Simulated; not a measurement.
```xyz
13

C     0.514    0.063    3.345
C     0.329    0.041    2.142
Zr    0.000    0.000    0.000
C    -2.118    0.214   -0.410
C    -3.307    0.333   -0.640
C     0.705   -1.886   -0.804
C     1.100   -2.944   -1.255
C     1.084    1.632   -0.929
C     1.693    2.547   -1.450
H     0.676    0.084    4.400
H    -4.350    0.438   -0.842
H     1.447   -3.873   -1.651
H     2.227    3.350   -1.907
```

Charge 0, multiplicity 1. Zr takes the def2 core potential.

Task: List the PBE0/def2-TZVPP orbital energies in eV. (An estimate is asked.)

Result: the program gave: Occupied: -278.66, -278.66, -278.66, -278.66, -277.85, -277.85, -277.85, -277.85, -59.44, -35.63, -35.63, -35.63, -20.97, -20.92, -20.92, -20.92, -15.33, -15.26, -15.26, -15.26, -11.03, -10.43, -10.43, -10.43, -8.72, -8.72, -8.47, -8.47, -8.47, -8.16, -8.16, -8.16. Lowest empty: -2.72, -2.72, -1.63, -1.63, -1.63, 0.64, 1.25, 1.25.
